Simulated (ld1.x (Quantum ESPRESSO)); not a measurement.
## francium: excitation energies, all-electron against TM

ld1.x (Quantum ESPRESSO) 7.5 input, shortened:

```
&input
   title='Fr', zed=87., rel=1, dft='PZ', iswitch=3,
   config='[Rn] 5f-2 6d0 7s0 7p0'
 /
 &inputp
   pseudotype=2, tm=.true., lloc=2,
   nlcc=.true.
 /
4
6S  1  0   2.00   0.00  2.05  2.05  0.0
6P  2  1   6.00   0.00  3.75  3.75  0.0
5F  4  3  -2.00   0.35  4.60  4.60  0.0
6D  3  2   0.00   0.00  4.20  4.20  0.0
 &test
   configts(1)='6s2 6p6 6d0 7s0 7p0'
 /
```

Energies are relative to the spin-unpolarised reference configuration 6s2 6p6 6d0 7s0 7p0; without spin polarisation the order of configurations can differ from experiment. Spin-polarised rows fill each open shell by Hund’s rule, majority spin first. The frozen-core shift is the all-electron ΔE with the core orbitals held at their reference shape minus the fully relaxed ΔE.

(1) Give the all-electron excitation energy and the error of the potential for: 6s2 6p6 6d0 7s1 7p0; 6s2 6p6 6d0 7s0.5 7p0; 6s2 6p6 6d0 7s0 7p1; 6s2 6p5 6d0 7s1 7p0; 6s1 6p6 6d0 7s1 7p0; 6s2 6p6 6d0.5 7s0.5 7p0; 6s2 6p6 6d1 7s0 7p0; 6s2 6p6 6d0 7s1 7p0 (spin-polarised); 6s2 6p6 6d0 7s0.5 7p0 (spin-polarised).

Results:

(1)

| valence configuration | charge | ΔE all-electron (eV) | error AE − PS (meV) | frozen-core shift (meV) |
| --- | --- | --- | --- | --- |
| 6s2 6p6 6d0 7s1 7p0 | 0 | -4.193 | +171 | -0.1 |
| 6s2 6p6 6d0 7s0.5 7p0 | +0.5 | -2.566 | +116 | 0.0 |
| 6s2 6p6 6d0 7s0 7p1 | 0 | -2.462 | +16 | -0.4 |
| 6s2 6p5 6d0 7s1 7p0 | +1 | 12.255 | +443 | +17 |
| 6s1 6p6 6d0 7s1 7p0 | +1 | 29.393 | +598 | +52 |
| 6s2 6p6 6d0.5 7s0.5 7p0 | 0 | -3.192 | +91 | +0.6 |
| 6s2 6p6 6d1 7s0 7p0 | 0 | -2.201 | 0.0 | +1.5 |
| 6s2 6p6 6d0 7s1 7p0 (spin-polarised) | 0 | -4.298 | +168 | -0.1 |
| 6s2 6p6 6d0 7s0.5 7p0 (spin-polarised) | +0.5 | -2.600 | +114 | -0.1 |

A variational frozen-core shift is positive and of second order in the change. This column holds negative values, so the frozen-core run of ld1.x carries numerical noise or an error of first order here, and the column gives no more than the rough size of the effect.

Timing: the run behind this took 4.1 s of wall time on one thread (processor not recorded).
